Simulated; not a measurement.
Molecular dynamics of Cl2FGaH2

The input (input.yaml):

```yaml
crystal:
  periodic: [false, false, false]
  atoms:
    - { symbol: Ga, position_ang: [0.015356, -0.256205, -0.074604] }
    - { symbol: H, position_ang: [0.023286, 0.016417, 1.677013] }
    - { symbol: Cl, position_ang: [1.889529, 0.195922, -1.006672] }
    - { symbol: Cl, position_ang: [-1.884069, 0.135627, -0.982604] }
    - { symbol: F, position_ang: [0.045808, -1.987916, 0.863053] }
    - { symbol: H, position_ang: [0.038489, -1.015746, 1.606114] }
basis:
  gaussian: { orbitals: def2-SVP }
hamiltonian:
  xc: pbe
md:
  timestep: 0.5
  n_steps: 200
  ensemble: nve
  temperature: 300.0
  initial_velocities: maxwell_boltzmann
  seed: 7131
```

Launched with:

```bash
$ dft run input.yaml --threads 2 --pin off --max-ram 3072MiB --backend cpu --events-out ev --progress --plain --runs-dir out
```

It starts at the highest image of a converged band, a first-order saddle point between two minima.

Output, in part (one step line in 7, the closing report, with atoms numbered from 0):

```
md step     0: t =     0.00 fs  T =   300.0 K  F+E_penalty+E_count = -80137.68731382 eV  E_kin = 0.155112 eV  conserved = -80137.53220182 eV  (26 SCF iters)
md step     7: t =     3.50 fs  T =   174.3 K  F+E_penalty+E_count = -80137.62188039 eV  E_kin = 0.090098 eV  conserved = -80137.53178218 eV  (31 SCF iters)
md step    14: t =     7.00 fs  T =   210.4 K  F+E_penalty+E_count = -80137.64065475 eV  E_kin = 0.108777 eV  conserved = -80137.53187734 eV  (30 SCF iters)
md step    21: t =    10.50 fs  T =   319.5 K  F+E_penalty+E_count = -80137.69736109 eV  E_kin = 0.165171 eV  conserved = -80137.53219032 eV  (27 SCF iters)
md step    28: t =    14.00 fs  T =   335.7 K  F+E_penalty+E_count = -80137.70518223 eV  E_kin = 0.173563 eV  conserved = -80137.53161922 eV  (28 SCF iters)
md step    35: t =    17.50 fs  T =   679.1 K  F+E_penalty+E_count = -80137.88306192 eV  E_kin = 0.351111 eV  conserved = -80137.53195132 eV  (29 SCF iters)
md step    42: t =    21.00 fs  T =  1067.0 K  F+E_penalty+E_count = -80138.08411645 eV  E_kin = 0.551666 eV  conserved = -80137.53245013 eV  (28 SCF iters)
md step    49: t =    24.50 fs  T =  1310.6 K  F+E_penalty+E_count = -80138.21004304 eV  E_kin = 0.677622 eV  conserved = -80137.53242090 eV  (30 SCF iters)
md step    56: t =    28.00 fs  T =  1421.6 K  F+E_penalty+E_count = -80138.26700792 eV  E_kin = 0.735014 eV  conserved = -80137.53199374 eV  (29 SCF iters)
md step    63: t =    31.50 fs  T =  1404.7 K  F+E_penalty+E_count = -80138.25799831 eV  E_kin = 0.726267 eV  conserved = -80137.53173118 eV  (29 SCF iters)
md step    70: t =    35.00 fs  T =  1272.2 K  F+E_penalty+E_count = -80138.18940511 eV  E_kin = 0.657775 eV  conserved = -80137.53163000 eV  (28 SCF iters)
md step    77: t =    38.50 fs  T =  1150.3 K  F+E_penalty+E_count = -80138.12633897 eV  E_kin = 0.594743 eV  conserved = -80137.53159612 eV  (28 SCF iters)
md step    84: t =    42.00 fs  T =  1173.9 K  F+E_penalty+E_count = -80138.13877290 eV  E_kin = 0.606953 eV  conserved = -80137.53181947 eV  (28 SCF iters)
md step    91: t =    45.50 fs  T =  1340.5 K  F+E_penalty+E_count = -80138.22553036 eV  E_kin = 0.693115 eV  conserved = -80137.53241555 eV  (26 SCF iters)
md step    98: t =    49.00 fs  T =  1472.3 K  F+E_penalty+E_count = -80138.29372352 eV  E_kin = 0.761216 eV  conserved = -80137.53250709 eV  (26 SCF iters)
md step   105: t =    52.50 fs  T =  1483.3 K  F+E_penalty+E_count = -80138.29945262 eV  E_kin = 0.766904 eV  conserved = -80137.53254903 eV  (26 SCF iters)
md step   112: t =    56.00 fs  T =  1390.6 K  F+E_penalty+E_count = -80138.25149145 eV  E_kin = 0.719003 eV  conserved = -80137.53248803 eV  (27 SCF iters)
md step   119: t =    59.50 fs  T =  1255.8 K  F+E_penalty+E_count = -80138.18128436 eV  E_kin = 0.649314 eV  conserved = -80137.53197054 eV  (26 SCF iters)
md step   126: t =    63.00 fs  T =  1175.9 K  F+E_penalty+E_count = -80138.13974287 eV  E_kin = 0.607962 eV  conserved = -80137.53178047 eV  (26 SCF iters)
md step   133: t =    66.50 fs  T =  1160.2 K  F+E_penalty+E_count = -80138.13145602 eV  E_kin = 0.599885 eV  conserved = -80137.53157127 eV  (27 SCF iters)
md step   140: t =    70.00 fs  T =  1236.7 K  F+E_penalty+E_count = -80138.17087767 eV  E_kin = 0.639404 eV  conserved = -80137.53147363 eV  (27 SCF iters)
md step   147: t =    73.50 fs  T =  1347.9 K  F+E_penalty+E_count = -80138.22863505 eV  E_kin = 0.696907 eV  conserved = -80137.53172834 eV  (25 SCF iters)
md step   154: t =    77.00 fs  T =  1449.7 K  F+E_penalty+E_count = -80138.28171807 eV  E_kin = 0.749555 eV  conserved = -80137.53216265 eV  (25 SCF iters)
md step   161: t =    80.50 fs  T =  1438.0 K  F+E_penalty+E_count = -80138.27580448 eV  E_kin = 0.743527 eV  conserved = -80137.53227724 eV  (25 SCF iters)
md step   168: t =    84.00 fs  T =  1322.2 K  F+E_penalty+E_count = -80138.21618493 eV  E_kin = 0.683611 eV  conserved = -80137.53257397 eV  (25 SCF iters)
md step   175: t =    87.50 fs  T =  1177.8 K  F+E_penalty+E_count = -80138.14141955 eV  E_kin = 0.608950 eV  conserved = -80137.53246932 eV  (25 SCF iters)
md step   182: t =    91.00 fs  T =  1146.9 K  F+E_penalty+E_count = -80138.12519384 eV  E_kin = 0.593000 eV  conserved = -80137.53219415 eV  (25 SCF iters)
md step   189: t =    94.50 fs  T =  1247.4 K  F+E_penalty+E_count = -80138.17718171 eV  E_kin = 0.644945 eV  conserved = -80137.53223688 eV  (26 SCF iters)
md step   196: t =    98.00 fs  T =  1317.2 K  F+E_penalty+E_count = -80138.21289955 eV  E_kin = 0.681035 eV  conserved = -80137.53186412 eV  (26 SCF iters)
md step   200: t =   100.00 fs  T =  1347.0 K  F+E_penalty+E_count = -80138.22889083 eV  E_kin = 0.696439 eV  conserved = -80137.53245137 eV  (27 SCF iters)
Total energy: -80138.22893766 eV, -2945.0255938166 hartree
Atom 0 at     0.014623    -0.591194    -0.396759 Å, force    -0.128857     0.401143     0.668370 eV/Å
Atom 1 at     0.371893     3.704941     4.868561 Å, force    -0.070319     0.226586    -0.569820 eV/Å
Atom 2 at     1.880595     0.360726    -0.782856 Å, force     0.060083    -0.073821    -0.241337 eV/Å
Atom 3 at    -1.886617     0.316386    -0.766043 Å, force     0.061059    -0.128124    -0.219423 eV/Å
Atom 4 at     0.029193    -1.834918     0.844384 Å, force     0.007731    -0.199321    -0.207460 eV/Å
Atom 5 at     0.457487     3.430157     5.562319 Å, force     0.070302    -0.226463     0.569670 eV/Å
Dipole moment:     0.008772     0.016844    -0.268330 e Å
```

All steps were run. The conserved energy stayed within 0.14 meV per atom of its start (net change -0.042 meV per atom), so the integration is sound. The kinetic energy rose, since the run started high on the potential surface and went downhill. It ends in pieces (Cl2FGa + H2), so much of that is their flight and rotation, not heat. A run of 0.1 ps of so small a system gives no equilibrium averages. The orbitals stay closed-shell, which can raise the energy where a bond breaks towards radicals; this wasn't checked here.

Between its relaxed ends the band would form Ga1–F5, H2–H6 and break Ga1–H2, F5–H6. These pairs go: Ga1–F5 1.97 → 1.76 Å, H2–H6 1.03 → 0.75 Å, Ga1–H2 1.77 → 6.81 Å, F5–H6 1.22 → 7.08 Å. In the last frame they stand as after the step (other bonds may differ from the relaxed reactants and products). Also parted: Ga1–H6 1.84 → 7.20 Å. It ends as Cl2FGa + H2. Pairs count as bonded within 1.25 times the sum of covalent radii (0.12 Å more for H–H).

Last frame:

```xyz
6
Properties=species:S:1:pos:R:3
Ga 0.015 -0.591 -0.397
H 0.372 3.705 4.869
Cl 1.881 0.361 -0.783
Cl -1.887 0.316 -0.766
F 0.029 -1.835 0.844
H 0.458 3.430 5.562
```

Time of the run: 4.3 min on 2 threads of Arm Neoverse V1, with other jobs on the host, peak memory 0.14 GiB.
